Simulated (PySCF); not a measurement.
**Indirect couplings**

Cartesian coordinates in Å; atom numbers follow the order of the lines, from 1:
```xyz
14

Ga    0.112    0.231   -1.745
N     0.178    0.343    0.290
C     0.994   -0.764    0.809
C    -1.194    0.367    0.817
H     0.637    1.228    0.515
H     2.005   -0.687    0.385
H     0.549   -1.709    0.472
H     1.043   -0.747    1.909
H    -1.202    0.426    1.916
H    -1.724    1.226    0.385
H    -1.704   -0.551    0.494
F     1.820    0.341   -2.147
F    -0.903    1.609   -2.146
F    -0.633   -1.356   -1.911
```

Indirect spin–spin couplings were computed at PBE/pcJ-1 (pcSseg-1 on Ga) (spin–dipole term only in couplings to heteroatoms) (PySCF 2.14) on a PBE0-D3(BJ)/def2-SVP structure, for the isolated molecule, without vibrational or relativistic corrections. Couplings are averaged over pairs made equivalent by symmetry, fast rotation or ring inversion, so a value needn't be that of the named pair in this geometry, while other rotamers aren't included; one pair stands for each set, and the list holds those of at least 0.8 Hz over up to four bonds.

Isotopes: ¹³C, ¹H, ¹⁵N, ¹⁹F.

```tsv
pair	bonds	J (Hz)
N2, C3	1	-2.5
N2, H5	1	?
C3, H6	1	134.1
N2, F12	2	-1.4
C3, H5	2	-1.8
H6, H7	2	-11.2
F12, F13	2	?
C3, H9	3	5.4
H5, H6	3	7.3
H5, F12	3	?
```

Estimate the withheld couplings, with signs.

## Answers


- ¹J(N2,H5) = -67.0 Hz (bond length 1.022 Å)
- ²J(F12,F13) = -128.9 Hz (mean over equivalent pairs that range from -134.2 to -125.3 Hz in this conformer)
- ³J(H5,F12) = -1.1 Hz

Relativistic effects of the heavier atoms present are left out.

Cost: the PBE/pcJ-1 Ga:pcSseg-1 indirect spin-spin coupling run behind this (14 atoms in its input) needed 56 s (wall time) on one thread of Arm Neoverse V1, with a peak memory of 1.2 GiB. The host was shared with other jobs, which can slow a run.
